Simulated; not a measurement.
The numbers below are computed, except where a source is named.
All-electron atom: Pr+ in [Kr] 4d10 4f3 5s2 5p5.5 6s1 5d0.5 (fractional occupations, a model configuration). Code: a radial shooting solver on a logarithmic mesh with Libxc functionals. Model: scalar-relativistic Kohn-Sham, PBEsol, spin-polarised, spherical densities, finite nucleus; open shells are filled with parallel spins first (spin-orbit coupling, left out, can overturn this in heavy ions); Fermi nuclear charge, rms radius 4.8919 fm.

Unscreened Slater integrals over Kohn-Sham orbitals (eV). They are taken over the spin-up orbitals.

integral,value
"F0(5d,5d)",8.8954
"F2(5d,5d)",4.5486
"F4(5d,5d)",2.9704
"F0(5d,6s)",7.0757
"G2(5d,6s)",2.2761
"F0(5d,4f)",11.302
"F2(5d,4f)",3.1155
"F4(5d,4f)",1.6096
"G1(5d,4f)",1.9716
"G3(5d,4f)",1.4281
"G5(5d,4f)",1.0495
"F0(5d,5p)",10.584
"F2(5d,5p)",4.8591
"G1(5d,5p)",5.4990
"G3(5d,5p)",3.3736
"F0(6s,6s)",6.2530
"F0(6s,4f)",8.0217
"G3(6s,4f)",0.42546
"F0(6s,5p)",7.7025
"G1(6s,5p)",0.63672
"F0(4f,4f)",22.698
"F2(4f,4f)",10.299
"F4(4f,4f)",6.3697
"F6(4f,4f)",4.5572
"F0(4f,5p)",16.202
"F2(4f,5p)",6.1409
"G2(4f,5p)",3.7914
"G4(4f,5p)",2.8082
"F0(5p,5p)",14.030
"F2(5p,5p)",7.5490

Derived for the open shells (J is the average intra-shell exchange parameter used in DFT+U). 4f: F4/F2 = 0.619, F6/F2 = 0.443, J = (286 F2 + 195 F4 + 250 F6)/6435 = 0.8278 eV. 5p: J = F2/5 = 1.510 eV. 5d: Racah B = F2/49 - 5 F4/441 = 0.05915 eV, C = 35 F4/441 = 0.2357 eV, C/B = 3.99, F4/F2 = 0.653, J = (F2 + F4)/14 = 0.5371 eV.

The run behind this took 0.33 s of wall time on one thread of Arm Neoverse N1. The host was shared with other jobs, which can slow a run.
